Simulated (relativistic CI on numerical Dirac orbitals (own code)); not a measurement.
# Energy levels of Fl³⁷⁺

These numbers are calculated, not measured: Dirac-Coulomb-Breit CI, separate exchange-only KLI orbitals for each configuration, model QED, unscaled Slater integrals (own radial code, finite nucleus).

CI space (outside the closed core [Kr] 4d10): 4f14 5s2 5p6 5d9, 4f14 5s2 5p6 5d8 5f, 4f14 5s2 5p5 5d10, 4f14 5s2 5p6 5d8 6s, 4f14 5s2 5p6 5d8 5g, 4f14 5s2 5p5 5d9 5f, 4f14 5s 5p6 5d10, 4f14 5s2 5p6 5d7 5f 6s, 4f14 5s2 5p6 5d8 6p, 4f14 5s2 5p5 5d9 5g, 4f14 5s 5p6 5d9 5f, 4f14 5s2 5p6 5d7 6s 6p, 4f14 5s2 5p6 5d7 5f 5g, 4f14 5s2 5p6 5d8 6d, 4f14 5s2 5p5 5d9 6s, 4f14 5s 5p6 5d9 5g, 4f14 5s2 5p6 5d8 6f, 4f14 5s2 5p6 5d8 7s, 4f14 5s2 5p5 5d9 6p, 4f14 5s2 5p6 5d8 7p, 4f13 5s2 5p6 5d10, 4f14 5p6 5d10 5f, 4f14 5p6 5d10 6p, 4f14 5s2 5p6 5d7 6s2, 4f14 5s2 5p6 5d6 5f 6s2, 4f14 5s2 5p6 5d6 5g 6s2, 4f14 5s2 5p5 5d7 5f 6s2, 4f14 5p6 5d10 6s, 4f14 5p5 5d10 5f 6s, 4f14 5p6 5d10 5g, 4f14 5p5 5d10 5f 5g, 4f14 5p6 5d9 6s2, 4f14 5p6 5d8 5f 6s2, 4f14 5p5 5d10 6s2, 4f14 5p6 5d8 5g 6s2, 4f14 5p5 5d9 5f 6s2. Double excitations out of closed p, d and f shells are left out; levels of such configurations are missing from the list, as are those of other unlisted configurations, and high levels can miss mixing partners.

The lowest level is 4f14 5s2 5p6 5d9 2D_5/2, with 100 % of that term; Hund's rules for 4f14 5s2 5p6 5d9 give 2D with J = 5/2, in agreement.

```tsv
No.	Configuration	Term	J	E (cm⁻¹)	%	Next component (%)	Lifetime (s)
1	4f14 5s2 5p6 5d9	2D	5/2	0	100		
2	4f14 5s2 5p6 5d9	2D	3/2	339123	100		1.59e-06
3	4f14 5s2 5p6 5d8 5f	4D°	5/2	1668939	27	27 2F°	8.27e-10
4	4f14 5s2 5p6 5d8 5f	4P°	3/2	1672404	32	17 4D°	2.53e-10
5	4f14 5s2 5p6 5d8 5f	4F°	7/2	1682688	41	16 2G°	2.24e-09
6	4f14 5s2 5p6 5d8 5f	2I°	13/2	1700068	44	32 4I°	
7	4f14 5s2 5p6 5d8 5f	4G°	9/2	1704298	34	20 2H°	3.09e-04
8	4f14 5s2 5p6 5d8 5f	2F°	5/2	1705449	38	19 4F°	1.95e-09
9	4f14 5s2 5p6 5d8 5f	4H°	11/2	1713771	38	27 2H°	5.57e-03
10	4f14 5s2 5p6 5d8 5f	2G°	7/2	1727280	34	23 4F°	2.95e-09
11	4f14 5s2 5p6 5d8 5f	2D°	3/2	1728797	42	23 4D°	5.03e-10
12	4f14 5s2 5p5 5d10	2P°	3/2	1740062	52	19 4f14 5s2 5p6 5d8 5f 2P°	7.85e-11
13	4f14 5s2 5p6 5d8 5f	2H°	9/2	1742924	37	25 2G°	1.17e-03
14	4f14 5s2 5p6 5d8 5f	2P°	1/2	1746466	48	47 4D°	3.12e-09
15	4f14 5s2 5p6 5d8 5f	4I°	15/2	1770885	83	17 2K°	2.25e-04
16	4f14 5s2 5p6 5d8 5f	2P°	1/2	1773296	47	29 2S°	9.01e-10
17	4f14 5s2 5p6 5d8 5f	2G°	9/2	1776468	53	30 4F°	6.74e-06
18	4f14 5s2 5p6 5d8 5f	4H°	13/2	1784516	68	29 2I°	1.93e-04
19	4f14 5s2 5p6 5d8 5f	2F°	5/2	1791177	50	21 4G°	1.94e-08
20	4f14 5s2 5p6 5d8 5f	2F°	7/2	1797493	48	22 4D°	4.05e-09
21	4f14 5s2 5p6 5d8 5f	2H°	11/2	1802450	47	44 4G°	9.55e-05
22	4f14 5s2 5p6 5d8 5f	2G°	9/2	1826395	46	36 4F°	6.66e-05
23	4f14 5s2 5p6 5d8 5f	4G°	11/2	1841021	50	40 2H°	6.93e-05
24	4f14 5s2 5p6 5d8 5f	2D°	5/2	1843315	45	28 2F°	3.64e-09
25	4f14 5s2 5p6 5d8 5f	2P°	3/2	1853985	39	33 2D°	7.32e-10
26	4f14 5s2 5p6 5d8 5f	2D°	3/2	1877550	24	22 4S°	1.99e-12
27	4f14 5s2 5p6 5d8 5f	2F°	7/2	1888120	51	21 4D°	6.17e-10
28	4f14 5s2 5p6 5d8 5f	2F°	5/2	1894576	26	21 4F°	1.47e-12
29	4f14 5s2 5p6 5d8 5f	2G°	7/2	1894643	26	25 4G°	1.57e-12
30	4f14 5s2 5p6 5d8 5f	4F°	3/2	1993245	76	13 2D°	6.68e-09
```

Energies count from the lowest computed level; ° marks odd parity; lifetimes are radiative, by E1, M1, E2, M2, E3 decay to levels of this space only; some are left blank where a channel outside the calculation adds to the decay or the decay crosses a small, uncertain gap.

The mean weight of the leading LS term, summed over parents, in these 30 levels is 48 %, and that of the leading jj configuration (from the same eigenvectors) 91 %, so jj coupling describes them better and the LS labels are nominal.

At this charge energies of transitions that change n are usually good to better than 1 %, and those within a shell (Δn = 0) to a few per cent.

LS names give the leading component of a level, which can be under half, so a name can repeat, a term be missing and a line seem to break the LS rules.

Time and hardware: the run behind this took 20 s of wall time on one thread of Intel Xeon Platinum 8259CL (Skylake/Cascade Lake). The host was shared with other jobs.
